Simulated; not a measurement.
Species: Cs. Configuration: [Xe] 6s1 (the NIST ground configuration).

Calculated with a radial shooting solver on a logarithmic mesh with Libxc functionals: non-relativistic Kohn-Sham, r2SCAN, spin-polarised, spherical densities, point nucleus; open shells are filled with parallel spins first (spin-orbit coupling, left out, can overturn this in heavy ions); meta-GGA in the generalised Kohn-Sham scheme; relativity is left out, which matters for an element this heavy.

Energy parts (eV):
| part | energy |
|---|---|
| total | -205626.40 |
| kinetic | 205555.31 |
| electron-nucleus | -487399.98 |
| Hartree | 81300.79 |
| exchange-correlation | -5082.52 |

Orbitals (lengths in bohr, moments of r in powers of bohr; r(max) is where P^2 peaks):
| orbital | occ. | eigenvalue (eV) | r(max) |
|---|---|---|---|
| 1s up | 1 | -34289.43 | 0.01830 |
| 1s down | 1 | -34289.43 | 0.01830 |
| 2s up | 1 | -5254.524 | 0.1009 |
| 2s down | 1 | -5254.522 | 0.1009 |
| 2p up | 3 | -4947.719 | 0.07885 |
| 2p down | 3 | -4947.716 | 0.07885 |
| 3s up | 1 | -1097.366 | 0.2856 |
| 3s down | 1 | -1097.363 | 0.2856 |
| 3p up | 3 | -966.5885 | 0.2725 |
| 3p down | 3 | -966.5845 | 0.2725 |
| 3d up | 5 | -724.2155 | 0.2216 |
| 3d down | 5 | -724.2116 | 0.2216 |
| 4s up | 1 | -208.5463 | 0.6699 |
| 4s down | 1 | -208.5356 | 0.6700 |
| 4p up | 3 | -160.9877 | 0.6849 |
| 4p down | 3 | -160.9764 | 0.6850 |
| 4d up | 5 | -78.9916 | 0.7186 |
| 4d down | 5 | -78.9762 | 0.7186 |
| 5s up | 1 | -25.6615 | 1.615 |
| 5s down | 1 | -25.6252 | 1.616 |
| 5p up | 3 | -14.1382 | 1.802 |
| 5p down | 3 | -14.1007 | 1.804 |
| 6s up | 1 | -2.2372 | 5.066 |

The highest occupied level is 6s up at -2.237 eV. Virial ratio -V/T = 2.00035. The electron density at the nucleus is 1.176e+05 e/bohr^3. Spin moment in Bohr magnetons: 1.

Run time: the run behind this took 0.29 s of wall time on one thread (processor not recorded).
